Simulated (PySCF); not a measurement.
Compound: C₆H₁₂BN₂P.
Atom-mapped SMILES: `[CH2:1]=[C:2]([CH3:3])[CH2:4][N:5]([CH3:6])[B:7]([PH2:8])[C:9]#[N:10]` (hydrogens: H11, H12 on C1; H13, H14, H15 on C3; H16, H17 on C4; H18, H19, H20 on C6; H21, H22 on P8)

Method: PBE0-D3(BJ)/def2-SVP geometry optimisation, gas phase (PySCF).

(1) List the bond lengths, angles and torsions at this level.

Results:

(1) 
```csv
bond,length (Å),order
C1=C2,1.336,double
C2–C3,1.498,single
C2–C4,1.512,single
C4–N5,1.446,single
N5–C6,1.451,single
N5–B7,1.395,single
B7–P8,1.928,single
B7–C9,1.553,single
C9≡N10,1.161,triple
C1–H11,1.093,single
C1–H12,1.093,single
"C3–H13, C3–H14, C3–H15",1.102,single
"C4–H16, C4–H17",1.104,single
"C6–H18, C6–H19, C6–H20",1.101,single
"P8–H21, P8–H22",1.425,single
```

Bonds in one row agree within 0.01 Å and their mean is given. Orders are formal, as drawn. A selection of angles:
```csv
angle,degrees
C1–C2–C3,123.1
C1–C2–C4,122.8
C3–C2–C4,114.1
C2–C4–N5,115.5
C4–N5–C6,113.7
C4–N5–B7,122.6
C6–N5–B7,123.6
N5–B7–P8,125.3
N5–B7–C9,118.8
P8–B7–C9,115.5
B7–C9–N10,178.1
```

Torsions: C1–C2–C4–N5 -7° (synperiplanar); C2–C4–N5–C6 -87° (synclinal); C4–N5–B7–P8 -5° (synperiplanar). The mirror-image conformer, all signs reversed, is as good.

N5 (boron-bound nitrogen) is planar (angles 123.6°, 122.6° and 113.7°, sum 359.9°, 0.03 Å off the plane of its three neighbours). B7 (three-coordinate boron) is planar (angles 125.3°, 118.8° and 115.5°, sum 359.6°, 0.06 Å off the plane of its three neighbours). The 3 C–C bonds span 1.336 Å (C1=C2, drawn double) to 1.512 Å (C2–C4, drawn single), a spread of 0.176 Å. The C–N distances run from 1.161 Å (C9≡N10, drawn triple) to 1.451 Å (N5–C6, drawn single), a spread of 0.290 Å. Of the pairs four or more bonds apart, C9···H20 is among the closest relative to their van der Waals radii: 2.42 Å, 83 % of the sum of Bondi's values. P8 (three-coordinate phosphorus) is pyramidal (angles 99.3°, 96.4° and 95.6°, sum 291.4°, 0.78 Å off the plane of its three neighbours).

Point group: C1 (no symmetry element, even within 0.4 Å). No PBE0-D3(BJ)/def2-SVP frequencies stand behind this structure, so it isn't proved a minimum. The numbers are those of one conformer (C1–C2–C4–N5 -7°, C2–C4–N5–C6 -87°, C4–N5–B7–P8 -5°, N5–B7–P8–H 44° and 141°).

The PBE0-D3(BJ)/def2-SVP geometry optimisation behind this (22 atoms in its input) took 13 min of wall time on one thread (processor not recorded).
